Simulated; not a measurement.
A geometry optimisation was started from the structure below. Cl2H4OSi2 (intended: SMILES O[Si]([SiH3])(Cl)Cl), positions of O1 and Si3 exchanged.

```xyz
9

O      1.3013     0.3122     0.0000
Si    -0.8856    -0.0332     0.2942
Si    -1.6420    -0.2649    -1.2291
Cl    -1.1676    -1.7323     1.4852
Cl    -1.7277     1.6315     1.2439
H     -1.2121    -1.0752    -1.6025
H      1.8927    -0.8565    -0.6679
H      1.9429     0.5100     1.3081
H      1.4981     1.5083    -0.8319
```
Charge 0, spin multiplicity 1.

Task: Where does a relaxation with PBE0/def2-TZVP, restricted as run take it?

Result: After 81 energy evaluations the energy has fallen by 1723.6 kJ/mol and it rearranges. Against the start: Newly counted as bonds: O1–Si2 (2.23 → 1.95 Å), O1–H7 (1.47 → 0.98 Å), O1–H8 (1.47 → 0.97 Å), Si3–H9 (3.63 → 1.54 Å). The end point (C1): minimum.

Final geometry:
```xyz
9

O      1.2660     0.2068     0.3340
Si    -0.6688     0.1445     0.5729
Si    -1.4633    -0.1853    -1.5490
Cl    -0.5780    -1.3439     2.0208
Cl    -0.8626     1.8896     1.6367
H     -0.3029    -1.2080    -1.5243
H      1.3529    -0.0445    -0.6049
H      1.7351    -0.4423     0.8805
H     -0.4784     0.9831    -1.7667
```

Another start of this set ends 253.6 kJ/mol lower at this level (the intended structure, SMILES O[Si]([SiH3])(Cl)Cl; Cs). On the way the run lingered on a plateau 56.4 kJ/mol above its end. Bonds are judged by distance (1.2 times the sum of covalent radii, 1.32 for bridging hydrogen, 1.5 where pieces are held stiffly; atoms across a flat four-ring of two O, N, S or halogen bridges, and doubly bridged s-block atoms, are not joined).
